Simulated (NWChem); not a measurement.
```tsv
	SMILES	formula	geometry optimised at
A	[Al]([F])([O]C)[SH]	CH4AlFOS	PBE0/def2-SVP
B	[CH3][InH][Cl]	CH4ClIn	PBE0/def2-SVP
C	[Te](SC)S	CH4S2Te	PBE0/def2-SVP
D	[NH2][HfH2][NH2]	HfN2H6	PBE0/def2-SVP
```

Question: Rank by dipole moment, lowest first, as NWChem gives it at PBE0/def2-SVP; def2 core potentials past Kr. Flexible species stand in one conformer each, which need not be the lowest.

Answer: C (0.70 D), A (1.04 D), D (2.68 D), B (3.34 D)
